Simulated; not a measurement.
Consider the redistribution: `[OH][Zn][N]([SiH3])[SiH3]` + `C=C(C)[SiH2]F` → `C=[C](C)[Zn][OH]` + `F[SiH2]N([SiH3])[SiH3]`.

Program: an electronic-structure code. Geometries: PBE0-D4/def2-TZVP. ΔE: electronic, gas phase. CBS: MP2 limit from def2 TZ/QZ plus the TZ coupled-cluster correction, frozen cores. DFT in def2-TZVPP. Scalar relativity is left out up to krypton. One conformer a species, not always the lowest.

| level | ΔE (kJ/mol) | difference from CCSD(T)/CBS |
| --- | --- | --- |
| PBE-D4 | -28.6 | -4.7 |
| r2SCAN-D4 | -26.3 | -2.4 |
| ωB97X-V | -25.3 | -1.4 |
| ωB97M-V | -29.8 | -5.9 |
| HF/def2-TZVPP | -18.0 | 5.9 |
| MP2/def2-TZVPP | -27.0 | -3.1 |
| CCSD(T)/def2-TZVPP | -24.9 | -1.0 |
| HF/def2-QZVPP | -16.7 | 7.2 |
| MP2/def2-QZVPP | -26.0 | -2.1 |
| SCS-MP2/def2-QZVPP | -23.6 | 0.3 |
| CCSD(T)/CBS | -23.9 | 0 |

Largest T1 diagnostic among the species: 0.016.

In def2-TZVPP, CCSD(T) changes the Hartree–Fock value by −6.9 kJ/mol (the triples alone add −1.0 kJ/mol) and MP2 changes it by −9.0 kJ/mol.

CCSD(T)/CBS has its own doubt, a few kJ/mol, so smaller differences from it don't rank the levels.

Wall-clock times of runs on species here (11 to 13 atoms): PBE-D4/def2-TZVPP single point (4 runs), 1.6 to 3.4 s each; CCSD(T)/def2-TZVPP single point (2 runs), 2.1 to 13 min each. They ran on 4 threads of AMD EPYC 9R45 or Arm Neoverse V2. The hosts were shared with other jobs. The program was a development build.
